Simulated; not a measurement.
Cm I, configuration [Rn] 5f6 6d2 7s2 (not the ground configuration). Calculated with a radial shooting solver on a logarithmic mesh with Libxc functionals: Dirac Kohn-Sham, PBE, spin-unpolarised, spherical densities, finite nucleus; open shells fill j = l - 1/2 first; Fermi nuclear charge, rms radius 5.8153 fm.

Unscreened Slater integrals over Kohn-Sham orbitals (eV). Large and small components are both included. Empty in this configuration: 5f7/2.

integral,value
"F0(6d3/2,6d3/2)",8.8445
"F2(6d3/2,6d3/2)",4.4885
"F0(6d3/2,7s1/2)",7.3673
"G2(6d3/2,7s1/2)",2.7576
"F0(6d3/2,5f5/2)",11.296
"F2(6d3/2,5f5/2)",3.4496
"G1(6d3/2,5f5/2)",1.9069
"G3(6d3/2,5f5/2)",1.4210
"F0(6d3/2,6p3/2)",10.614
"F2(6d3/2,6p3/2)",4.9046
"G1(6d3/2,6p3/2)",5.5002
"G3(6d3/2,6p3/2)",3.4000
"F0(6d3/2,5f7/2)",11.253
"F2(6d3/2,5f7/2)",3.5278
"G3(6d3/2,5f7/2)",1.5132
"G5(6d3/2,5f7/2)",1.1314
"F0(7s1/2,7s1/2)",6.6166
"F0(7s1/2,5f5/2)",8.4398
"G3(7s1/2,5f5/2)",0.42659
"F0(7s1/2,6p3/2)",8.1439
"G1(7s1/2,6p3/2)",0.91827
"F0(7s1/2,5f7/2)",8.4211
"G3(7s1/2,5f7/2)",0.45379
"F0(5f5/2,5f5/2)",21.154
"F2(5f5/2,5f5/2)",10.486
"F4(5f5/2,5f5/2)",6.8387
"F0(5f5/2,6p3/2)",16.234
"F2(5f5/2,6p3/2)",6.9608
"G2(5f5/2,6p3/2)",4.3295
"G4(5f5/2,6p3/2)",3.2292
"F0(5f5/2,5f7/2)",20.867
"F2(5f5/2,5f7/2)",10.326
"F4(5f5/2,5f7/2)",6.7282
"G2(5f5/2,5f7/2)",10.312
"G4(5f5/2,5f7/2)",6.7207
"G6(5f5/2,5f7/2)",4.9294
"F0(6p3/2,6p3/2)",14.186
"F2(6p3/2,6p3/2)",7.7358
"F0(6p3/2,5f7/2)",16.114
"F2(6p3/2,5f7/2)",7.0166
"G2(6p3/2,5f7/2)",4.5064
"G4(6p3/2,5f7/2)",3.3380
"F0(5f7/2,5f7/2)",20.590
"F2(5f7/2,5f7/2)",10.180
"F4(5f7/2,5f7/2)",6.6284
"F6(5f7/2,5f7/2)",4.8596

Cost: the calculation behind this took 0.21 s on one thread of AMD EPYC 7R43. The host was shared with other jobs, which can slow a run.
